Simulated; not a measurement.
Relaxation of C₂H₇B₂N (12 atoms, charge 0, multiplicity 1), to a largest force component of 0.015 eV/Å in at most 40 steps.

Level of theory: RKS B3LYP-D4/6-31G*.

```xyz
12
Properties=species:S:1:pos:R:3:forces:R:3
B -1.183 0.931 0.183 -0.27 1.47 1.27
C 0.010 -0.024 0.106 2.37 1.32 -1.47
N 0.368 -0.728 1.307 0.42 1.11 2.40
B 1.330 0.420 -0.824 -5.09 -3.52 1.26
C 0.212 -0.798 -1.150 2.62 1.35 -0.63
H -1.045 2.149 0.315 -0.07 -0.59 -0.43
H -2.281 0.544 0.394 -0.46 -0.37 -0.12
H 0.631 -0.003 2.058 -0.52 -1.54 -1.22
H -0.414 -1.280 1.682 0.03 0.14 -0.03
H 2.206 1.070 -1.044 1.73 1.18 -0.42
H -0.458 -0.553 -1.975 -0.02 -0.79 -0.16
H 0.701 -1.783 -1.017 -0.73 0.25 -0.45
```

Where does it end, and by what steps?

The forces met the threshold. After 28 steps the energy has fallen by 2.432 eV; H7 moved furthest, 1.69 Å. Joined: N3–B4.

```json
{"step": "0", "energy less start (eV)": "0.0000", "largest force component (eV/Å)": "5.092", "accepted": "yes"}
{"step": "1", "energy less start (eV)": "-0.6220", "largest force component (eV/Å)": "2.258", "accepted": "yes"}
{"step": "2", "energy less start (eV)": "-0.8453", "largest force component (eV/Å)": "0.989", "accepted": "yes"}
{"step": "3", "energy less start (eV)": "-0.9089", "largest force component (eV/Å)": "0.443", "accepted": "yes"}
{"step": "4", "energy less start (eV)": "-0.9783", "largest force component (eV/Å)": "0.455", "accepted": "yes"}
{"step": "5", "energy less start (eV)": "-1.0472", "largest force component (eV/Å)": "0.722", "accepted": "yes"}
{"step": "6", "energy less start (eV)": "-1.1409", "largest force component (eV/Å)": "0.601", "accepted": "yes"}
{"step": "7", "energy less start (eV)": "-1.2357", "largest force component (eV/Å)": "0.432", "accepted": "yes"}
{"step": "8", "energy less start (eV)": "-1.2908", "largest force component (eV/Å)": "0.328", "accepted": "yes"}
{"step": "9", "energy less start (eV)": "-1.3157", "largest force component (eV/Å)": "0.498", "accepted": "yes"}
{"step": "10", "energy less start (eV)": "-1.3464", "largest force component (eV/Å)": "0.336", "accepted": "yes"}
{"step": "11", "energy less start (eV)": "-1.3550", "largest force component (eV/Å)": "0.519", "accepted": "yes"}
{"step": "12", "energy less start (eV)": "-1.3888", "largest force component (eV/Å)": "0.418", "accepted": "yes"}
{"step": "13", "energy less start (eV)": "-1.4164", "largest force component (eV/Å)": "0.718", "accepted": "yes"}
{"step": "14", "energy less start (eV)": "-1.4472", "largest force component (eV/Å)": "0.876", "accepted": "yes"}
{"step": "15", "energy less start (eV)": "-1.5170", "largest force component (eV/Å)": "0.754", "accepted": "yes"}
{"step": "16", "energy less start (eV)": "-1.6178", "largest force component (eV/Å)": "1.104", "accepted": "yes"}
{"step": "17", "energy less start (eV)": "-1.7456", "largest force component (eV/Å)": "1.458", "accepted": "yes"}
{"step": "18", "energy less start (eV)": "-2.0119", "largest force component (eV/Å)": "1.686", "accepted": "yes"}
{"step": "19", "energy less start (eV)": "-2.2249", "largest force component (eV/Å)": "2.450", "accepted": "yes"}
{"step": "20", "energy less start (eV)": "-2.2986", "largest force component (eV/Å)": "0.875", "accepted": "yes"}
{"step": "21", "energy less start (eV)": "-2.4051", "largest force component (eV/Å)": "0.494", "accepted": "yes"}
{"step": "22", "energy less start (eV)": "-2.3997", "largest force component (eV/Å)": "0.671", "accepted": "no"}
{"step": "23", "energy less start (eV)": "-2.4213", "largest force component (eV/Å)": "0.161", "accepted": "yes"}
{"step": "24", "energy less start (eV)": "-2.4261", "largest force component (eV/Å)": "0.284", "accepted": "yes"}
{"step": "25", "energy less start (eV)": "-2.4304", "largest force component (eV/Å)": "0.082", "accepted": "yes"}
{"step": "26", "energy less start (eV)": "-2.4316", "largest force component (eV/Å)": "0.074", "accepted": "yes"}
{"step": "27", "energy less start (eV)": "-2.4321", "largest force component (eV/Å)": "0.048", "accepted": "yes"}
{"step": "28", "energy less start (eV)": "-2.4323", "largest force component (eV/Å)": "0.013", "accepted": "yes"}
```

```xyz
12
Properties=species:S:1:pos:R:3
B -1.233 1.118 0.170
C -0.507 -0.155 -0.011
N 0.467 -0.602 1.067
B 1.102 0.075 -0.198
C 0.243 -0.793 -1.169
H -1.724 1.664 -0.774
H -1.305 1.611 1.264
H 0.397 -0.087 1.942
H 0.519 -1.611 1.219
H 1.836 1.004 -0.164
H -0.003 -0.391 -2.150
H 0.284 -1.888 -1.163
```

Time of the run: 3.6 min on 1 thread of Intel(R) Xeon(R) Platinum 8488C (Sapphire Rapids), on a shared host, peak memory 0.19 GiB.
